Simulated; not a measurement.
Correlation energies from several functionals, in hartree. Species: Hs2+ [Rn] 5f14 6d5 7s1; Rn [Rn]; Be+ [He] 2s1. Method: non-relativistic Kohn-Sham, exchange-only B88, spin-polarised, spherical densities, point nucleus; computed with a radial shooting solver on a logarithmic mesh with Libxc functionals. Every spin shell is full or empty, so the densities are truly spherical. Functionals are evaluated on that one density, not self-consistently.

| functional | Hs2+ | Rn | Be+ |
|---|---|---|---|
| PW92 | -11.557 | -8.9890 | -0.17269 |
| VWN5 | -11.602 | -9.0245 | -0.17352 |
| PZ | -11.567 | -8.9994 | -0.17190 |
| Wigner | -5.6334 | -4.6449 | -0.10846 |
| Chachiyo | -11.440 | -8.8924 | -0.16928 |
| PBE | -6.9895 | -5.3203 | -0.053735 |
| PBEsol | -7.7692 | -5.9495 | -0.068571 |
| LYP | -5.8868 | -4.6671 | -0.061515 |
| P86 | -7.8081 | -5.9799 | -0.054621 |
| AM05 | -10.968 | -8.4785 | -0.15096 |
| OP (B88) | -5.8054 | -4.5769 | -0.068467 |
| TPSS | -6.9787 | -5.3181 | -0.051946 |
| revTPSS | -7.0240 | -5.3638 | -0.054850 |
| SCAN | -7.0456 | -5.3439 | -0.050247 |
| B95 | -8.7515 | -6.6035 | -0.062044 |

Timing: 3 timed runs behind this took 0.06 to 0.33 s of wall time each, on one thread (processor not recorded).
